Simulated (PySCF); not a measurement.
## Steps of a relaxation of [Eu(NC)2]+

[Eu(NC)2]+ (singlet in the valence; each metal's 4f electrons, 6 of them, lie in its core potential, out of spins and levels). PySCF 2.14.0, RKS PBE0, Eu lcecp-1-SVP with ECP52, N def2-SVP, C def2-SVP; non-relativistic Hamiltonian with scalar-relativistic core potentials where named; density fitting; no spin-orbit coupling. Origin of the start: template. Columns: position (Å) and force (eV/Å). Energies are counted from the last step; some of the 15 steps are shown. Forces carry noise of the integration grid, about 0.01 to 0.03 eV/Å.

Run from Python with OMP_NUM_THREADS=2. Where DIIS fails, smearing, a level shift and second-order steps follow.
It took 29 s on 2 threads of Intel(R) Xeon(R) 6975P-C (Granite Rapids) (shared host), from the converged density of the start.

```xyz
5
step 0  E = 0.819 eV
Eu    0.0000    0.0000   -0.3018     0.00    0.00    2.09
N     2.1604    0.0000    0.6650    -4.02    0.00   -1.69
C     3.2374    0.0000    1.1470     1.46    0.00    0.64
N    -2.1604    0.0000    0.6650     4.02    0.00   -1.69
C    -3.2374    0.0000    1.1470    -1.46    0.00    0.64
```

```xyz
5
step 5  E = 0.016 eV
Eu    0.0000    0.0000   -0.4896     0.00    0.00    0.32
N     1.8153    0.0000    0.6729    -0.39    0.00   -0.24
C     2.8721    0.0000    1.2330     0.09    0.00    0.09
N    -1.8153    0.0000    0.6729     0.39    0.00   -0.24
C    -2.8721    0.0000    1.2330    -0.09    0.00    0.09
```

```xyz
5
step 9  E = 0.003 eV
Eu    0.0000    0.0000   -0.5632     0.00    0.00   -0.06
N     1.7520    0.0000    0.6499     0.27    0.00    0.12
C     2.7651    0.0000    1.2928    -0.20    0.00   -0.10
N    -1.7520    0.0000    0.6499    -0.27    0.00    0.12
C    -2.7651    0.0000    1.2928     0.20    0.00   -0.10
```

Q: Where does the relaxation end?

A: It converges at step 14 in C2v:
```xyz
5
step 14  E = 0
Eu    0.0000    0.0000   -0.5910
N     1.7573    0.0000    0.6215
C     2.7192    0.0000    1.3351
N    -1.7573    0.0000    0.6215
C    -2.7192    0.0000    1.3351
```

Q: How did the contacts change?

A: 
| contact | start (Å) | end (Å) |
| --- | --- | --- |
| Eu1–N2 (NC) | 2.367 | 2.135 |
| Eu1–N4 (NC) | 2.367 | 2.135 |


An lcecp potential fixes the number of 4f electrons, so in runs with it no electron can move into or out of that shell.
